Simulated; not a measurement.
Input (B3LYP-D3(BJ)/def2-TZVP):

Input:
```yaml
crystal:
  periodic: [false, false, false]
  atoms:
    - {symbol: B, position_ang: [-0.78702165, -0.07364242, -0.22743034]}
    - {symbol: N, position_ang: [0.62685766, -0.01379380, 0.05455992]}
    - {symbol: H, position_ang: [-1.46393857, -0.58590109, 0.67348775]}
    - {symbol: H, position_ang: [-1.34791632, 1.02958718, -0.25110516]}
    - {symbol: H, position_ang: [1.02167315, 0.43014852, 0.87977821]}
    - {symbol: H, position_ang: [1.33728634, -0.40906593, -0.54692852]}
basis:
  gaussian:
    orbitals: def2-TZVP
hamiltonian:
  xc: b3lyp
  dispersion: d3bj
magnetization: {spin_polarized: true, initial_magnetization: 2}
phonons: {temperatures: {t_min: 298.15, t_max: 298.15, t_step: 100}}
```

Output:

```
WARN dft: RAYON_NUM_THREADS=1 ignored (pool sized by the plan → 1); use --threads N
Functional definition: B3LYP
integrals: 0.01 GiB planned
500 factors; their error is unknown
mean field: 0.22 GiB planned
mean field evaluation 1: about -2223.8353 eV, gradient 3.6e1 eV
mean field evaluation 2: about -2216.7269 eV, gradient 5.2e1 eV
mean field evaluation 4: about -2229.2782 eV, gradient 3.3e0 eV
mean field evaluation 8: about -2229.3394 eV, gradient 7.6e-2 eV
mean field evaluation 16: about -2229.3379 eV, gradient 5.2e-5 eV
mean field -2229.33793918 eV, -81.9266581655 hartree, gradient 5.2e-5 eV, S^2 2.005645; 0 other end points of the search recorded, 0 dependent functions left out
the calculation of the forces begins
reference -2229.33815796 eV, -81.9266662054 hartree; 9, 7 occupied and 77, 79 virtual orbitals, 500 factors
these checks for a lower state are left out or cut short: stability, starts, cluster_reference, orbital_swaps, neighbouring_geometries, increment
integrals: 0.01 GiB planned
500 factors; their error is unknown
mean field: 0.22 GiB planned
mean field -2229.33790890 eV, -81.9266570524 hartree, gradient 1.6e-6 eV, S^2 2.005637; 0 other end points of the search recorded, 0 dependent functions left out
the calculation of the forces begins
reference -2229.33812776 eV, -81.9266650955 hartree; 9, 7 occupied and 77, 79 virtual orbitals, 500 factors
these checks for a lower state are left out or cut short: stability, starts, cluster_reference, orbital_swaps, neighbouring_geometries, increment
integrals: 0.01 GiB planned
500 factors; their error is unknown
mean field: 0.22 GiB planned
mean field -2229.33788721 eV, -81.9266562554 hartree, gradient 1.9e-6 eV, S^2 2.005652; 0 other end points of the search recorded, 0 dependent functions left out
the calculation of the forces begins
reference -2229.33810590 eV, -81.9266642921 hartree; 9, 7 occupied and 77, 79 virtual orbitals, 500 factors
these checks for a lower state are left out or cut short: stability, starts, cluster_reference, orbital_swaps, neighbouring_geometries, increment
integrals: 0.01 GiB planned
500 factors; their error is unknown
mean field: 0.22 GiB planned
mean field evaluation 32: about -2229.3394 eV, gradient 1.8e-1 eV
mean field -2229.33785277 eV, -81.9266549898 hartree, gradient 1.5e-6 eV, S^2 2.005647; 0 other end points of the search recorded, 0 dependent functions left out
the calculation of the forces begins
reference -2229.33807157 eV, -81.9266630306 hartree; 9, 7 occupied and 77, 79 virtual orbitals, 500 factors
these checks for a lower state are left out or cut short: stability, starts, cluster_reference, orbital_swaps, neighbouring_geometries, increment
integrals: 0.01 GiB planned
500 factors; their error is unknown
mean field: 0.22 GiB planned
mean field -2229.33787618 eV, -81.9266558502 hartree, gradient 1.6e-6 eV, S^2 2.005642; 0 other end points of the search recorded, 0 dependent functions left out
the calculation of the forces begins
reference -2229.33809493 eV, -81.9266638892 hartree; 9, 7 occupied and 77, 79 virtual orbitals, 500 factors
these checks for a lower state are left out or cut short: stability, starts, cluster_reference, orbital_swaps, neighbouring_geometries, increment
integrals: 0.01 GiB planned
500 factors; their error is unknown
mean field: 0.22 GiB planned
mean field -2229.33773858 eV, -81.9266507933 hartree, gradient 1.3e-6 eV, S^2 2.005645; 0 other end points of the search recorded, 0 dependent functions left out
the calculation of the forces begins
reference -2229.33795734 eV, -81.9266588328 hartree; 9, 7 occupied and 77, 79 virtual orbitals, 500 factors
these checks for a lower state are left out or cut short: stability, starts, cluster_reference, orbital_swaps, neighbouring_geometries, increment
[...]
mean field evaluation 64: about -2229.3394 eV, gradient 1.8e-1 eV
mean field -2229.33782397 eV, -81.9266539315 hartree, gradient 1.4e-6 eV, S^2 2.005640; 0 other end points of the search recorded, 0 dependent functions left out
the calculation of the forces begins
reference -2229.33804278 eV, -81.9266619726 hartree; 9, 7 occupied and 77, 79 virtual orbitals, 500 factors
these checks for a lower state are left out or cut short: stability, starts, cluster_reference, orbital_swaps, neighbouring_geometries, increment
integrals: 0.01 GiB planned
500 factors; their error is unknown
mean field: 0.22 GiB planned
mean field -2229.33791186 eV, -81.9266571614 hartree, gradient 1.8e-6 eV, S^2 2.005639; 0 other end points of the search recorded, 0 dependent functions left out
the calculation of the forces begins
reference -2229.33813060 eV, -81.9266651999 hartree; 9, 7 occupied and 77, 79 virtual orbitals, 500 factors
these checks for a lower state are left out or cut short: stability, starts, cluster_reference, orbital_swaps, neighbouring_geometries, increment
integrals: 0.01 GiB planned
500 factors; their error is unknown
mean field: 0.22 GiB planned
mean field -2229.33792463 eV, -81.9266576308 hartree, gradient 2.1e-6 eV, S^2 2.005650; 0 other end points of the search recorded, 0 dependent functions left out
the calculation of the forces begins
reference -2229.33814345 eV, -81.9266656720 hartree; 9, 7 occupied and 77, 79 virtual orbitals, 500 factors
these checks for a lower state are left out or cut short: stability, starts, cluster_reference, orbital_swaps, neighbouring_geometries, increment
integrals: 0.01 GiB planned
500 factors; their error is unknown
mean field: 0.22 GiB planned
mean field -2229.33792771 eV, -81.9266577438 hartree, gradient 2.2e-6 eV, S^2 2.005642; 0 other end points of the search recorded, 0 dependent functions left out
the calculation of the forces begins
reference -2229.33814646 eV, -81.9266657826 hartree; 9, 7 occupied and 77, 79 virtual orbitals, 500 factors
these checks for a lower state are left out or cut short: stability, starts, cluster_reference, orbital_swaps, neighbouring_geometries, increment
integrals: 0.01 GiB planned
500 factors; their error is unknown
mean field: 0.22 GiB planned
mean field -2229.33792570 eV, -81.9266576701 hartree, gradient 1.9e-6 eV, S^2 2.005647; 0 other end points of the search recorded, 0 dependent functions left out
the calculation of the forces begins
reference -2229.33814451 eV, -81.9266657111 hartree; 9, 7 occupied and 77, 79 virtual orbitals, 500 factors
these checks for a lower state are left out or cut short: stability, starts, cluster_reference, orbital_swaps, neighbouring_geometries, increment
integrals: 0.01 GiB planned
500 factors; their error is unknown
mean field: 0.22 GiB planned
mean field evaluation 96: about -2229.3379 eV, gradient 1.9e-5 eV
mean field -2229.33790587 eV, -81.9266569412 hartree, gradient 2.7e-6 eV, S^2 2.005650; 0 other end points of the search recorded, 0 dependent functions left out
the calculation of the forces begins
reference -2229.33812462 eV, -81.9266649803 hartree; 9, 7 occupied and 77, 79 virtual orbitals, 500 factors
these checks for a lower state are left out or cut short: stability, starts, cluster_reference, orbital_swaps, neighbouring_geometries, increment
integrals: 0.01 GiB planned
500 factors; their error is unknown
mean field: 0.22 GiB planned
mean field -2229.33791703 eV, -81.9266573514 hartree, gradient 2.3e-6 eV, S^2 2.005639; 0 other end points of the search recorded, 0 dependent functions left out
the calculation of the forces begins
reference -2229.33813583 eV, -81.9266653920 hartree; 9, 7 occupied and 77, 79 virtual orbitals, 500 factors
these checks for a lower state are left out or cut short: stability, starts, cluster_reference, orbital_swaps, neighbouring_geometries, increment
integrals: 0.01 GiB planned
500 factors; their error is unknown
mean field: 0.22 GiB planned
mean field -2229.33782854 eV, -81.9266540995 hartree, gradient 9.4e-7 eV, S^2 2.005647; 0 other end points of the search recorded, 0 dependent functions left out
the calculation of the forces begins
reference -2229.33804738 eV, -81.9266621416 hartree; 9, 7 occupied and 77, 79 virtual orbitals, 500 factors
these checks for a lower state are left out or cut short: stability, starts, cluster_reference, orbital_swaps, neighbouring_geometries, increment
integrals: 0.01 GiB planned
500 factors; their error is unknown
mean field: 0.22 GiB planned
mean field -2229.33782222 eV, -81.9266538671 hartree, gradient 3.0e-6 eV, S^2 2.005642; 0 other end points of the search recorded, 0 dependent functions left out
the calculation of the forces begins
reference -2229.33804094 eV, -81.9266619048 hartree; 9, 7 occupied and 77, 79 virtual orbitals, 500 factors
these checks for a lower state are left out or cut short: stability, starts, cluster_reference, orbital_swaps, neighbouring_geometries, increment
integrals: 0.01 GiB planned
500 factors; their error is unknown
mean field: 0.22 GiB planned
mean field -2229.33792717 eV, -81.9266577239 hartree, gradient 1.4e-6 eV, S^2 2.005644; 0 other end points of the search recorded, 0 dependent functions left out
the calculation of the forces begins
reference -2229.33814597 eV, -81.9266657647 hartree; 9, 7 occupied and 77, 79 virtual orbitals, 500 factors
these checks for a lower state are left out or cut short: stability, starts, cluster_reference, orbital_swaps, neighbouring_geometries, increment
integrals: 0.01 GiB planned
500 factors; their error is unknown
mean field: 0.22 GiB planned
mean field evaluation 128: about -2229.3379 eV, gradient 1.6e-5 eV
mean field -2229.33791544 eV, -81.9266572930 hartree, gradient 2.5e-6 eV, S^2 2.005645; 0 other end points of the search recorded, 0 dependent functions left out
the calculation of the forces begins
reference -2229.33813420 eV, -81.9266653320 hartree; 9, 7 occupied and 77, 79 virtual orbitals, 500 factors
these checks for a lower state are left out or cut short: stability, starts, cluster_reference, orbital_swaps, neighbouring_geometries, increment
integrals: 0.01 GiB planned
500 factors; their error is unknown
mean field: 0.22 GiB planned
mean field -2229.33785601 eV, -81.9266551088 hartree, gradient 2.6e-6 eV, S^2 2.005642; 0 other end points of the search recorded, 0 dependent functions left out
the calculation of the forces begins
reference -2229.33807471 eV, -81.9266631459 hartree; 9, 7 occupied and 77, 79 virtual orbitals, 500 factors
these checks for a lower state are left out or cut short: stability, starts, cluster_reference, orbital_swaps, neighbouring_geometries, increment
integrals: 0.01 GiB planned
500 factors; their error is unknown
mean field: 0.22 GiB planned
mean field -2229.33786331 eV, -81.9266553773 hartree, gradient 1.9e-6 eV, S^2 2.005647; 0 other end points of the search recorded, 0 dependent functions left out
the calculation of the forces begins
reference -2229.33808216 eV, -81.9266634199 hartree; 9, 7 occupied and 77, 79 virtual orbitals, 500 factors
these checks for a lower state are left out or cut short: stability, starts, cluster_reference, orbital_swaps, neighbouring_geometries, increment
integrals: 0.01 GiB planned
500 factors; their error is unknown
mean field: 0.22 GiB planned
mean field -2229.33790789 eV, -81.9266570155 hartree, gradient 1.6e-6 eV, S^2 2.005645; 0 other end points of the search recorded, 0 dependent functions left out
the calculation of the forces begins
reference -2229.33812670 eV, -81.9266650566 hartree; 9, 7 occupied and 77, 79 virtual orbitals, 500 factors
these checks for a lower state are left out or cut short: stability, starts, cluster_reference, orbital_swaps, neighbouring_geometries, increment
integrals: 0.01 GiB planned
500 factors; their error is unknown
mean field: 0.22 GiB planned
mean field -2229.33789259 eV, -81.9266564531 hartree, gradient 2.8e-6 eV, S^2 2.005644; 0 other end points of the search recorded, 0 dependent functions left out
the calculation of the forces begins
reference -2229.33811133 eV, -81.9266644917 hartree; 9, 7 occupied and 77, 79 virtual orbitals, 500 factors
Total energy: -2229.43605822 eV, -81.9302639734 hartree
Atom 0 at    -0.787022    -0.073642    -0.227430 Å, force     0.000244     0.000405     0.000738 eV/Å
Atom 1 at     0.626858    -0.013794     0.054560 Å, force     0.001020    -0.000118    -0.000078 eV/Å
Atom 2 at    -1.463939    -0.585901     0.673488 Å, force     0.000251     0.000159    -0.000283 eV/Å
Atom 3 at    -1.347916     1.029587    -0.251105 Å, force     0.000214    -0.000350     0.000008 eV/Å
Atom 4 at     1.021673     0.430149     0.879778 Å, force    -0.001117    -0.000300    -0.000664 eV/Å
Atom 5 at     1.337286    -0.409066    -0.546929 Å, force    -0.000613     0.000204     0.000279 eV/Å
Dipole moment:     0.618295     0.093755     0.241400 e Å
Vibrations: 399.96 596.98 671.90 739.03 794.10 966.46 1089.27 1600.50 2168.77 2256.50 3437.27 3568.67 cm⁻¹, zero-point energy 1.133799 eV
```
